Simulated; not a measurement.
All-electron atom: Gd XII in [Kr] 4d(3/2: 4, 5/2: 5) 4f(5/2: 4, 7/2: 0) 5s2 5p(1/2: 2, 3/2: 0) (not the ground configuration).

Method: Dirac Kohn-Sham, relativistic LDA (MacDonald-Vosko exchange, VWN5 correlation), spin-unpolarised, spherical densities, finite nucleus; Fermi nuclear charge, rms radius 5.1569 fm; computed with a radial shooting solver on a logarithmic mesh with Libxc functionals.

Energy parts (Ry):
total: -22424.9099
kinetic: 24379.5653
electron-nucleus: -54247.8526
Hartree: 7872.7323
exchange-correlation: -429.3548

Orbitals (lengths in bohr, moments of r in powers of bohr; <r^-3> diverges for s and p1/2):
1s1/2: occ. 2; eigenvalue (Ry) -3670.251; <r^4> 1.159e-06
2s1/2: occ. 2; eigenvalue (Ry) -619.9194; <r^4> 0.0001832
2p1/2: occ. 2; eigenvalue (Ry) -590.1494; <r^4> 0.0001131
2p3/2: occ. 4; eigenvalue (Ry) -539.5842; <r^4> 0.0001482; <r^-3> 9827
3s1/2: occ. 2; eigenvalue (Ry) -149.8581; <r^4> 0.007101
3p1/2: occ. 2; eigenvalue (Ry) -136.8315; <r^4> 0.006435
3p3/2: occ. 4; eigenvalue (Ry) -126.4404; <r^4> 0.007873; <r^-3> 2086
3d3/2: occ. 4; eigenvalue (Ry) -103.7554; <r^4> 0.005673; <r^-3> 351.6
3d5/2: occ. 6; eigenvalue (Ry) -101.4786; <r^4> 0.006039; <r^-3> 312.7
4s1/2: occ. 2; eigenvalue (Ry) -42.18886; <r^4> 0.1640
4p1/2: occ. 2; eigenvalue (Ry) -37.05472; <r^4> 0.1821
4p3/2: occ. 4; eigenvalue (Ry) -34.63021; <r^4> 0.2195; <r^-3> 489.2
4d3/2: occ. 4; eigenvalue (Ry) -26.07147; <r^4> 0.2823; <r^-3> 72.21
4d5/2: occ. 5; eigenvalue (Ry) -25.61375; <r^4> 0.2984; <r^-3> 63.56
5s1/2: occ. 2; eigenvalue (Ry) -16.06816; <r^4> 2.948
4f5/2: occ. 4; eigenvalue (Ry) -15.23190; <r^4> 0.5333; <r^-3> 11.46
4f7/2: occ. 0; eigenvalue (Ry) -15.15221; <r^4> 0.5455; <r^-3> 11.15
5p1/2: occ. 2; eigenvalue (Ry) -14.26414; <r^4> 3.680
5p3/2: occ. 0; eigenvalue (Ry) -13.68450; <r^4> 4.264; <r^-3> 118.5

The highest occupied level is 5p1/2 at -194.07 eV. The configuration is held as typed, so some empty levels lie below it. The electron density at the nucleus is 6.207e+05 e/bohr^3. Summed over all electrons, <r^2> = 16.33 bohr^2, which gives a Langevin (diamagnetic) susceptibility term of -12.9 x 10^-6 cm^3/mol.

Run time: the calculation behind this took 0.13 s of wall time on one thread (processor not recorded).
